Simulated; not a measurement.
Computed with an electronic-structure code on PBE0-D4/def2-TZVP structures; ΔE is electronic, products minus reactants. CCSD(T)/CBS adds triple-zeta CCSD(T) − MP2 to the extrapolated MP2 energy (def2 sets, frozen cores). This one scheme is used for every species. Functionals use def2-TZVPP. B3LYP here is the variant with VWN-RPA as its local correlation; programs differ in this. Elements past krypton have def2 core potentials. For Sn outer-core shells are correlated without core-valence functions, which leaves a few kJ/mol of doubt a bond. One conformer a species, not always the lowest.

Reaction (ligand exchange at the Sn–N bond): `[CH3][SnH2][NH][SiH3]` + `CCO` → `CC[O][SnH2][CH3]` + `N[SiH3]`

`[CH3][SnH2][NH][SiH3]`:

```xyz
13

C    -0.252   -0.957   -1.888
Sn   -1.239    0.336   -0.510
N     0.175    1.085    0.742
Si    1.197    0.184    1.775
H     0.479   -0.389   -2.461
H     0.261   -1.746   -1.337
H    -0.972   -1.411   -2.570
H    -1.937    1.708   -1.256
H    -2.405   -0.515    0.413
H     0.163    2.089    0.839
H     0.993   -1.251    1.427
H     2.641    0.513    1.599
H     0.896    0.353    3.228
```

`CCO`:

```xyz
9

C     0.658   -0.424   -0.470
C    -0.550    0.387   -0.054
O    -1.007    0.065    1.244
H     0.952   -0.185   -1.495
H     0.442   -1.493   -0.411
H     1.515   -0.213    0.177
H    -1.392    0.180   -0.719
H    -0.331    1.461   -0.135
H    -0.289    0.223    1.863
```

`CC[O][SnH2][CH3]`:

Z-matrix (Å, degrees):
```
C
C 1 1.511
H 1 1.092 2 110.3
H 1 1.093 2 110.8 3 120.3
H 1 1.092 2 110.3 3 -119.5
O 2 1.406 1 109.2 3 59.7
H 2 1.102 1 109.4 3 -178.5
H 2 1.102 1 109.4 3 -62.0
Sn 6 1.972 2 119.7 1 180.0
C 9 2.124 6 103.1 2 -179.9
H 9 1.714 6 107.0 2 59.4
H 9 1.714 6 107.0 2 -59.1
H 10 1.090 9 110.7 6 -179.3
H 10 1.090 9 109.2 6 -59.0
H 10 1.090 9 109.3 6 60.4
```

`N[SiH3]`:

Cartesian coordinates in Å:
```
N -1.011 0.073 -0.333
Si 0.616 -0.153 0.177
H -1.202 0.595 -1.173
H -1.731 0.229 0.354
H 1.399 -0.632 -0.992
H 1.309 1.060 0.708
H 0.619 -1.172 1.258
```

(1) Is it downhill or uphill in electronic energy at CCSD(T)/CBS, and by how much? (An estimate is asked.)

(2) What do these levels give: PBE0-D4, B3LYP-D4, PBE, HF/def2-QZVPP, SCS-MP2/def2-QZVPP, CCSD/CBS(def2)? (An estimate is asked.)

Largest T1 diagnostic among the species: 0.012.

## Answers

(1) The calculation gave: Downhill: ΔE = -12.1 kJ/mol.

(2) Computed: PBE0-D4 -10.3, B3LYP-D4 -15.2, PBE -16.3, HF/def2-QZVPP -14.7, SCS-MP2/def2-QZVPP -12.8, CCSD/CBS(def2) -12.0 kJ/mol.

From PBE to PBE0 (25 % exact exchange), in def2-TZVPP and without D4, ΔE moves by +4.0 kJ/mol. The D4 term adds +3.6 kJ/mol with B3LYP and +2.0 kJ/mol with PBE0; it sums over pairs of atoms, weighted by their polarisabilities, and B3LYP, whose exchange is more repulsive, gets the larger term. In def2-TZVPP, CCSD(T) changes the Hartree–Fock value by +4.3 kJ/mol (the triples alone add −0.1 kJ/mol) and MP2 changes it by +4.3 kJ/mol.

Wall-clock times of runs on species here (7 to 15 atoms): PBE0-D4/def2-TZVPP single point (4 runs), 0.6 to 16 s each on 2 to 4 threads, plus one NVIDIA H100 GPU for one of the runs; B3LYP-D4/def2-TZVPP single point (4 runs), 0.85 to 24 s each on 2 to 4 threads, plus one NVIDIA H100 GPU for one of the runs; MP2/def2-QZVPP single point (3 runs), 12 to 31 s each on 2 to 4 threads, plus one NVIDIA H100 GPU for one of the runs; PBE0-D4/def2-TZVP relaxation (4 runs), 4 to 98 s each on 2 to 4 threads, plus one NVIDIA H100 GPU for one of the runs; CCSD(T)/def2-QZVPP single point, 49 s on 4 threads; PBE0-D4/def2-TZVP vibrational analysis (3 runs), 15 s to 3.5 min each on 2 to 4 threads. They ran on various AMD EPYC and Arm Neoverse processors (where recorded). Some hosts and some GPUs were shared, so the times are rough. The program was a development build.
